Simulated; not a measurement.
**Nudged elastic band run: Cl3GeH3O**

input.yaml

```yaml
crystal:
  periodic: [false, false, false]
  atoms:
    - { symbol: Ge, position_ang: [-0.685952, 0.31075, -0.726406] }
    - { symbol: H, position_ang: [-0.414875, -1.091974, -1.248412] }
    - { symbol: Cl, position_ang: [-2.122895, 1.258796, -2.041809] }
    - { symbol: Cl, position_ang: [-1.597792, 0.374311, 1.241275] }
    - { symbol: Cl, position_ang: [1.041239, 1.623179, -0.739936] }
    - { symbol: H, position_ang: [0.722438, -0.974163, 1.72825] }
    - { symbol: O, position_ang: [1.194256, -1.100495, 0.891904] }
    - { symbol: H, position_ang: [1.86358, -0.400404, 0.895133] }
basis:
  gaussian: { orbitals: def2-SVP }
hamiltonian:
  xc: b3lyp
  dispersion: d4
neb:
  order_check: false
  images: 7
  f_tol: 0.05
  max_iterations: 60
  final_atoms:
    - { symbol: Ge, position_ang: [-0.2620034, 1.16000273, -0.29031932] }
    - { symbol: H, position_ang: [-0.01732502, -3.28910914, 0.5784954] }
    - { symbol: Cl, position_ang: [-1.40914619, 0.83427119, -2.05943365] }
    - { symbol: Cl, position_ang: [-1.54264621, 1.29775845, 1.43029582] }
    - { symbol: Cl, position_ang: [0.85705687, 2.99080204, -0.440911] }
    - { symbol: H, position_ang: [0.14800336, -2.59201901, 0.31764901] }
    - { symbol: O, position_ang: [0.82379841, -0.2210656, -0.15627037] }
    - { symbol: H, position_ang: [1.40226119, -0.18064067, 0.62049311] }
  initial_path:
    images:
      - { positions_ang: [[-0.685952, 0.31075, -0.726406], [-0.414875, -1.091974, -1.248412], [-2.122895, 1.258796, -2.041809], [-1.597792, 0.374311, 1.241275], [1.041239, 1.623179, -0.739936], [0.722438, -0.974163, 1.72825], [1.194256, -1.100495, 0.891904], [1.86358, -0.400404, 0.895133]] }
      - { positions_ang: [[-0.6314638, 0.36618319, -0.6107932], [-0.45328077, -1.18371044, -0.99362628], [-1.97750766, 1.08699293, -2.06882235], [-1.63576276, 0.51253515, 1.27893452], [0.99526265, 1.76784089, -0.67569611], [0.61927403, -1.12155449, 1.34519524], [1.18370962, -0.9918665, 0.80712846], [1.89976768, -0.43642073, 0.91767872]] }
      - { positions_ang: [[-0.57697559, 0.42161637, -0.4951804], [-0.49168653, -1.27544687, -0.73884056], [-1.83212032, 0.91518987, -2.0958357], [-1.67373353, 0.6507593, 1.31659404], [0.94928629, 1.91250277, -0.61145621], [0.51611007, -1.26894597, 0.96214048], [1.17316325, -0.883238, 0.72235292], [1.93595537, -0.47243746, 0.94022444]] }
      - { positions_ang: [[-0.52248739, 0.47704956, -0.37956761], [-0.5300923, -1.36718331, -0.48405483], [-1.68673299, 0.7433868, -2.12284905], [-1.71170429, 0.78898345, 1.35425356], [0.90330994, 2.05716466, -0.54721632], [0.4129461, -1.41633746, 0.57908572], [1.16261687, -0.77460951, 0.63757737], [1.97214305, -0.50845419, 0.96277016]] }
      - { positions_ang: [[-0.46799918, 0.53248274, -0.26395481], [-0.56849806, -1.45891974, -0.22926911], [-1.54134565, 0.57158373, -2.14986241], [-1.74967506, 0.9272076, 1.39191308], [0.85733359, 2.20182655, -0.48297642], [0.30978213, -1.56372895, 0.19603096], [1.15207049, -0.66598101, 0.55280183], [2.00833074, -0.54447092, 0.98531588]] }
      - { positions_ang: [[-0.41650024, 0.68936274, -0.27054594], [-0.4307048, -1.91646709, -0.02732798], [-1.50829578, 0.6372556, -2.12725522], [-1.69791785, 1.01984531, 1.40150877], [0.85726441, 2.39907042, -0.47246007], [0.26933744, -1.82080146, 0.22643547], [1.07000247, -0.55475215, 0.37553378], [1.85681335, -0.45351336, 0.89411019]] }
      - { positions_ang: [[-0.36500129, 0.84624274, -0.27713707], [-0.29291154, -2.37401444, 0.17461314], [-1.47524592, 0.70292746, -2.10464803], [-1.64616063, 1.11248303, 1.41110445], [0.85719523, 2.59631429, -0.46194371], [0.22889274, -2.07787398, 0.25683998], [0.98793445, -0.4435233, 0.19826573], [1.70529596, -0.3625558, 0.80290449]] }
      - { positions_ang: [[-0.31350235, 1.00312273, -0.28372819], [-0.15511828, -2.83156179, 0.37655427], [-1.44219606, 0.76859933, -2.08204084], [-1.59440342, 1.20512074, 1.42070014], [0.85712605, 2.79355816, -0.45142736], [0.18844805, -2.33494649, 0.28724449], [0.90586643, -0.33229445, 0.02099768], [1.55377858, -0.27159823, 0.7116988]] }
      - { positions_ang: [[-0.2620034, 1.16000273, -0.29031932], [-0.01732502, -3.28910914, 0.5784954], [-1.40914619, 0.83427119, -2.05943365], [-1.54264621, 1.29775845, 1.43029582], [0.85705687, 2.99080204, -0.440911], [0.14800336, -2.59201901, 0.31764901], [0.82379841, -0.2210656, -0.15627037], [1.40226119, -0.18064067, 0.62049311]] }
```

Command:

```bash
$ dft run input.yaml --threads 2 --pin off --max-ram 3072MiB --backend cpu --events-out ev --progress --plain --runs-dir out
```

Output, in part (warnings, iteration lines, the closing report on the highest movable image, with atoms numbered from 0):

```
NEB end point (image 0): max|allowed force component| = 2.804e-3 eV/Å (the criterion of neb.relax_end_points is 1.000e-2)
NEB end point (image 8): max|allowed force component| = 2.973e-2 eV/Å (the criterion of neb.relax_end_points is 1.000e-2)
NEB iter   1: max|band force component| = 1.396e1 eV/Å  barrier→ = 2.6113 eV  barrier← = 2.5135 eV  Δτ_max = 0.2000 Å  (246 SCF iters)
NEB iter   2: max|band force component| = 2.446e0 eV/Å  barrier→ = 2.0942 eV  barrier← = 1.9965 eV  Δτ_max = 0.2000 Å  (211 SCF iters)
NEB iter   3: max|band force component| = 4.166e0 eV/Å  barrier→ = 1.9993 eV  barrier← = 1.9016 eV  Δτ_max = 0.1009 Å  (206 SCF iters)
NEB iter   4: max|band force component| = 1.304e0 eV/Å  barrier→ = 1.9761 eV  barrier← = 1.8784 eV  Δτ_max = 0.1931 Å  (202 SCF iters)
NEB iter   5: max|band force component| = 1.135e0 eV/Å  barrier→ = 1.9311 eV  barrier← = 1.8333 eV  Δτ_max = 0.2000 Å  (204 SCF iters)
NEB iter   6: max|band force component| = 1.724e0 eV/Å  barrier→ = 1.8384 eV  barrier← = 1.7407 eV  Δτ_max = 0.0990 Å  (208 SCF iters)
NEB iter   7: max|band force component| = 2.251e0 eV/Å  barrier→ = 1.7946 eV  barrier← = 1.6969 eV  Δτ_max = 0.0497 Å  (206 SCF iters)
NEB iter   8: max|band force component| = 1.040e0 eV/Å  barrier→ = 1.7673 eV  barrier← = 1.6695 eV  CI = image 4  Δτ_max = 0.1005 Å  (194 SCF iters)
NEB iter   9: max|band force component| = 6.305e-1 eV/Å  barrier→ = 1.9537 eV  barrier← = 1.8559 eV  CI = image 4  Δτ_max = 0.1637 Å  (191 SCF iters)
NEB iter  10: max|band force component| = 1.034e0 eV/Å  barrier→ = 2.0776 eV  barrier← = 1.9798 eV  CI = image 4  Δτ_max = 0.0786 Å  (195 SCF iters)
NEB iter  11: max|band force component| = 2.766e-1 eV/Å  barrier→ = 2.0278 eV  barrier← = 1.9301 eV  CI = image 4  Δτ_max = 0.1096 Å  (179 SCF iters)
NEB iter  12: max|band force component| = 3.870e-1 eV/Å  barrier→ = 2.0270 eV  barrier← = 1.9293 eV  CI = image 4  Δτ_max = 0.0550 Å  (181 SCF iters)
NEB iter  13: max|band force component| = 1.709e-1 eV/Å  barrier→ = 2.0237 eV  barrier← = 1.9260 eV  CI = image 4  Δτ_max = 0.0638 Å  (188 SCF iters)
NEB iter  14: max|band force component| = 1.959e-1 eV/Å  barrier→ = 2.0223 eV  barrier← = 1.9245 eV  CI = image 4  Δτ_max = 0.0322 Å  (184 SCF iters)
NEB iter  15: max|band force component| = 1.549e-1 eV/Å  barrier→ = 2.0194 eV  barrier← = 1.9217 eV  CI = image 4  Δτ_max = 0.0321 Å  (176 SCF iters)
NEB iter  16: max|band force component| = 8.336e-2 eV/Å  barrier→ = 2.0174 eV  barrier← = 1.9196 eV  CI = image 4  Δτ_max = 0.0322 Å  (176 SCF iters)
NEB iter  17: max|band force component| = 1.026e-1 eV/Å  barrier→ = 2.0154 eV  barrier← = 1.9177 eV  CI = image 4  Δτ_max = 0.0161 Å  (177 SCF iters)
NEB iter  18: max|band force component| = 8.219e-2 eV/Å  barrier→ = 2.0142 eV  barrier← = 1.9164 eV  CI = image 4  Δτ_max = 0.0322 Å  (182 SCF iters)
NEB iter  19: max|band force component| = 9.552e-2 eV/Å  barrier→ = 2.0127 eV  barrier← = 1.9149 eV  CI = image 4  Δτ_max = 0.0323 Å  (179 SCF iters)
NEB iter  20: max|band force component| = 9.172e-2 eV/Å  barrier→ = 2.0114 eV  barrier← = 1.9136 eV  CI = image 4  Δτ_max = 0.0323 Å  (178 SCF iters)
NEB iter  21: max|band force component| = 7.057e-2 eV/Å  barrier→ = 2.0101 eV  barrier← = 1.9123 eV  CI = image 4  Δτ_max = 0.0324 Å  (180 SCF iters)
NEB iter  22: max|band force component| = 6.590e-2 eV/Å  barrier→ = 2.0092 eV  barrier← = 1.9114 eV  CI = image 4  Δτ_max = 0.0324 Å  (176 SCF iters)
NEB iter  23: max|band force component| = 7.114e-2 eV/Å  barrier→ = 2.0084 eV  barrier← = 1.9106 eV  CI = image 4  Δτ_max = 0.0324 Å  (182 SCF iters)
NEB iter  24: max|band force component| = 6.621e-2 eV/Å  barrier→ = 2.0076 eV  barrier← = 1.9099 eV  CI = image 4  Δτ_max = 0.0324 Å  (185 SCF iters)
NEB iter  25: max|band force component| = 7.328e-2 eV/Å  barrier→ = 2.0069 eV  barrier← = 1.9091 eV  CI = image 4  Δτ_max = 0.0161 Å  (187 SCF iters)
NEB iter  26: max|band force component| = 7.633e-2 eV/Å  barrier→ = 2.0063 eV  barrier← = 1.9086 eV  CI = image 4  Δτ_max = 0.0080 Å  (191 SCF iters)
NEB iter  27: max|band force component| = 6.014e-2 eV/Å  barrier→ = 2.0060 eV  barrier← = 1.9083 eV  CI = image 4  Δτ_max = 0.0080 Å  (165 SCF iters)
NEB iter  28: max|band force component| = 5.867e-2 eV/Å  barrier→ = 2.0058 eV  barrier← = 1.9080 eV  CI = image 4  Δτ_max = 0.0162 Å  (161 SCF iters)
NEB iter  29: max|band force component| = 5.044e-2 eV/Å  barrier→ = 2.0054 eV  barrier← = 1.9076 eV  CI = image 4  Δτ_max = 0.0325 Å  (186 SCF iters)
NEB iter  30: max|band force component| = 1.221e-1 eV/Å  barrier→ = 2.0055 eV  barrier← = 1.9078 eV  CI = image 4  Δτ_max = 0.0161 Å  (185 SCF iters)
NEB iter  31: max|band force component| = 9.873e-2 eV/Å  barrier→ = 2.0046 eV  barrier← = 1.9069 eV  CI = image 4  Δτ_max = 0.0161 Å  (189 SCF iters)
NEB iter  32: max|band force component| = 7.457e-2 eV/Å  barrier→ = 2.0045 eV  barrier← = 1.9068 eV  CI = image 4  Δτ_max = 0.0161 Å  (164 SCF iters)
NEB iter  33: max|band force component| = 3.403e-2 eV/Å  barrier→ = 2.0045 eV  barrier← = 1.9068 eV  CI = image 4  Δτ_max = 0.0000 Å  (347 SCF iters)
Total energy: -96165.82401114 eV, -3534.0288488729 hartree
Atom 0 at    -0.390586     0.412427    -0.197238 Å, force     0.000878     0.004058     0.000667 eV/Å
Atom 1 at    -0.792057    -1.364657     0.021730 Å, force     0.000276    -0.001740    -0.000814 eV/Å
Atom 2 at    -1.188182     0.381361    -2.206881 Å, force     0.001146    -0.001157     0.001169 eV/Å
Atom 3 at    -1.771390     0.887023     1.405355 Å, force    -0.001094     0.000774     0.000394 eV/Å
Atom 4 at     0.817628     2.242905    -0.231425 Å, force    -0.000944    -0.001048     0.000480 eV/Å
Atom 5 at     0.235347    -1.428754     0.282991 Å, force    -0.005145    -0.005114     0.006354 eV/Å
Atom 6 at     1.163274    -0.687817     0.184976 Å, force     0.008216     0.007038    -0.012173 eV/Å
Atom 7 at     1.925967    -0.442487     0.740491 Å, force    -0.003334    -0.002810     0.003922 eV/Å
Dipole moment:     0.435127    -0.415356     0.303831 e Å
```

The run converged. Neighbouring images differ by up to 1.5 eV, so the band resolves the path poorly. A vibrational analysis at the climbing image gives one clearly imaginary mode, 1492i cm⁻¹: a first-order saddle point. The orbitals stay closed-shell, which can raise the energy where a bond breaks towards radicals; this wasn't checked here.

Final band (atoms are numbered from 1 in the order of the input):

| image | path coordinate (Å) | energy (eV) | Ge1–H2 (Å) | H6–O7 (Å) | Ge1–O7 (Å) |
| --- | --- | --- | --- | --- | --- |
| 0 | 0.00 | 0.00 | 1.52 | 0.97 | 2.85 |
| 1 | 1.20 | 0.09 | 1.52 | 0.97 | 3.14 |
| 2 | 2.40 | 0.18 | 1.52 | 0.97 | 3.30 |
| 3 | 3.60 | 0.58 | 1.53 | 0.97 | 2.67 |
| 4 | 4.80 | 2.00 | 1.83 | 1.19 | 1.94 |
| 5 | 5.73 | 0.49 | 2.53 | 1.88 | 1.78 |
| 6 | 6.66 | 0.12 | 3.40 | 2.49 | 1.76 |
| 7 | 7.59 | 0.10 | 4.08 | 2.54 | 1.76 |
| 8 | 8.52 | 0.10 | 4.54 | 2.51 | 1.76 |

Run time: 15 min on 2 threads of Arm Neoverse V1 (shared host), peak memory 0.34 GiB.
